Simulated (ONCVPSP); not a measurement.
**Plane-wave convergence, ONCV potential for actinium**

ONCVPSP 4.0.1 input, shortened (lines: element, Z, core and valence counts, functional; n l f; lmax; l rc ep ncon nbas qcut; lloc lpopt rc5 dvloc0; l nproj debl; icmod fcfact rcfact), PBE, fully relativistic:

```
  Ac 89.00   13    5        4      upf
    1    0    2.00
    2    0    2.00
    2    1    6.00
    3    0    2.00
    3    1    6.00
    3    2   10.00
    4    0    2.00
    4    1    6.00
    4    2   10.00
    4    3   14.00
    5    0    2.00
    5    1    6.00
    5    2   10.00
    6    0    2.00
    6    1    6.00
    6    2    1.00
    7    0    1.75
    7    1    0.25
    3
    0    2.75    0.00    4    8    3.60
    1    2.80    0.00    4    8    6.20
    2    2.75    0.00    3    8    6.10
    3    4.00    0.17    4    9    2.60
    2    5    2.75    0.00
    0    2    0.70
    1    2    3.10
    2    0    2.10
    3    2    0.40
    3    1.75    1.70
```

Open shells are filled in proportion to 2j + 1.

In the f channel the program set the typed energies aside and used -0.000, 0.400 Ha (j = l + 1/2; the other j can differ).

Problem. For each optimised wave give the share of its norm inside rc, the residual kinetic energy above qcut (Ha) and the cutoffs (Ha) for errors of 10, 1, 0.1 and 0.01 mHa per electron.

Solution.

| wave | norm inside rc | residual KE | 10 mHa | 1 mHa | 0.1 mHa | 0.01 mHa |
| --- | --- | --- | --- | --- | --- | --- |
| 6s | 0.974 | 7.7e-05 | 1.9 | 4.7 | 6.6 | 21.6 |
| 7s | 0.111 | 1.7e-04 | 1.7 | 4.9 | 7.7 | 26.3 |
| 6p j=3/2 | 0.869 | 8.8e-09 | 6.4 | 9.6 | 12.0 | 13.9 |
| 7p j=3/2 | 0.035 | 1.0e-09 | 1.9 | 7.0 | 10.3 | 12.7 |
| 6p j=1/2 | 0.937 | 8.2e-09 | 3.8 | 8.8 | 11.7 | 13.8 |
| 7p j=1/2 | 0.045 | 1.7e-09 | 2.6 | 4.5 | 10.4 | 13.1 |
| 6d j=5/2 | 0.330 | 5.7e-10 | 2.5 | 4.4 | 9.4 | 11.9 |
| 6d j=3/2 | 0.379 | 1.4e-09 | 2.8 | 4.5 | 10.0 | 12.5 |
| f projector 1 j=7/2 | 0.878 | 5.8e-02 | 12.5 | 22.2 | not reached | not reached |
| f projector 2 j=7/2 | 0.185 | 8.2e-02 | 5.9 | 21.8 | 26.7 | 32.3 |
| f projector 1 j=5/2 | 0.915 | 6.4e-02 | 13.0 | 21.8 | 28.4 | not reached |
| f projector 2 j=5/2 | 0.188 | 8.5e-02 | 6.1 | 22.2 | 26.9 | 32.7 |

The occupied waves need 9.6 Ha and 12 Ha for 1 and 0.1 mHa.

Cost: the ONCVPSP run behind this took 12 s (wall time) on one thread (processor not recorded).
